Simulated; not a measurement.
`[SiH3][GeH2][GaH2]` + `B1CN1` → `[GaH2][N]1BC1` + `[SiH3][GeH3]` at 500 K and 1 bar (cleavage of the Ga–Ge bond).

Gas-phase electronic energies from the program, PBE0-D4/def2-TZVP geometries. CCSD(T)/CBS adds triple-zeta CCSD(T) − MP2 to the extrapolated MP2 energy (def2 sets, frozen cores). This one scheme is used for every species. For Ga, Ge outer-core shells are correlated without core-valence functions, which leaves a few kJ/mol of doubt a bond. Scalar relativity is left out up to krypton.

| species | CCSD(T)/CBS energy (Eh) | H − E (kJ/mol) | S (J/(mol·K)) |
| --- | --- | --- | --- |
| `[SiH3][GeH2][GaH2]` | -4293.32361 | 192.0 | 451.9 |
| `B1CN1` | -119.91915 | 167.6 | 290.3 |
| `[GaH2][N]1BC1` | -2044.47092 | 191.0 | 375.6 |
| `[SiH3][GeH3]` | -2368.78170 | 160.7 | 342.8 |

H − E and S are ideal-gas, rigid-rotor, harmonic terms from PBE0-D4/def2-TZVP. 1 Eh = 2625.50 kJ/mol, R = 8.31446 J/(mol·K).

**Question.** By hand: ΔE, ΔH, ΔS and ΔG.

**Answer.** ΔE = (-2044.47092) + (-2368.78170) − (-4293.32361) − (-119.91915) = -0.00986 Eh = -25.9 kJ/mol. Δ(H − E) = 191.0 + 160.7 − 192.0 − 167.6 = -7.9, so ΔH = -33.8 kJ/mol. ΔS = 375.6 + 342.8 − 451.9 − 290.3 = -23.8 J/(mol·K). ΔG = -33.8 − 500 × (-23.8)/1000 = -21.9 kJ/mol.

**Question.** By hand: the equilibrium constant, and the temperature at which ΔG would vanish if ΔH and ΔS stayed fixed.

**Answer.** log₁₀ K = −ΔG/(RT ln 10) = 2.3. ΔG = 0 at ΔH/ΔS = 1420 K.

TΔS isn't small against ΔH here. A doubt of 5 kJ/mol in ΔE shifts log₁₀ K by 0.5 here. These are equilibria of isolated gas molecules and say nothing of rates. Largest T1 diagnostic: 0.014 (customary marks: 0.02 for closed shells, 0.045 for open ones).

Wall times of runs on species here (7 to 10 atoms): PBE0-D4/def2-TZVP relaxation (4 runs), 3.3 to 68 s each on 2 threads, plus one NVIDIA H100 GPU for one of the runs; PBE0-D4/def2-TZVP vibrational analysis (4 runs), 26 s to 3.1 min each on 2 threads, plus one NVIDIA H100 GPU for one of the runs. They ran on various AMD EPYC, Arm Neoverse and Intel Xeon processors (where recorded). Some hosts and some GPUs were shared with other jobs. The program was a development build.
